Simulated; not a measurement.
Species: the ruthenium ion Ru2+. Configuration: [Kr] 4d5.75 4f0.25 (fractional occupations, a model configuration).

Calculated with a radial shooting solver on a logarithmic mesh with Libxc functionals: Dirac Kohn-Sham, BLYP, spin-unpolarised, spherical densities, point nucleus; open shells fill j = l - 1/2 first.

Energy parts (hartree):
total: -4530.99631
kinetic: 4715.45700
electron-nucleus: -10926.53495
Hartree: 1813.62471
exchange-correlation: -133.54306

Orbitals (lengths in bohr, moments of r in powers of bohr; <r^-3> diverges for s and p1/2; r(max) is where P^2 peaks; r(90%) holds 90 % of the orbital's charge):
orbital	occ.	eigenvalue (hartree)	r(max)	<1/r>	<r^-3>	r(90%)
1s1/2	2	-806.7468	0.02171	45.88	-	0.0599
2s1/2	2	-116.6797	0.1230	10.49	-	0.225
2p1/2	2	-107.8878	0.09546	10.47	-	0.202
2p3/2	4	-103.0737	0.09945	9.922	2803	0.209
3s1/2	2	-21.22046	0.3618	3.624	-	0.594
3p1/2	2	-17.81055	0.3485	3.526	-	0.598
3p3/2	4	-16.99377	0.3581	3.393	482.5	0.613
3d3/2	4	-10.95509	0.2993	3.216	72.08	0.609
3d5/2	6	-10.79592	0.3021	3.182	68.38	0.614
4s1/2	2	-3.62097	0.9129	1.358	-	1.47
4p1/2	2	-2.60004	0.9632	1.238	-	1.62
4p3/2	4	-2.47293	0.9878	1.198	75.15	1.67
4d3/2	4	-0.96117	1.180	0.8875	6.534	2.37
4d5/2	1.75	-0.94715	1.191	0.8777	6.147	2.39
4f5/2	0.25	-0.18725	5.597	0.1863	0.01420	9.43
4f7/2	0	-0.18724	5.597	0.1863	0.01417	9.43

The highest occupied level is 4f5/2 at -5.095 eV. The density falls to 0.001 e/bohr^3 at r = 3.51 bohr. Summed over all electrons, <r^2> = 41.27 bohr^2, which gives a Langevin (diamagnetic) susceptibility term of -32.7 x 10^-6 cm^3/mol.

Timing: the run behind this needed 0.19 s (wall time) on one thread of Arm Neoverse N1. The host was shared, so the time is rough.
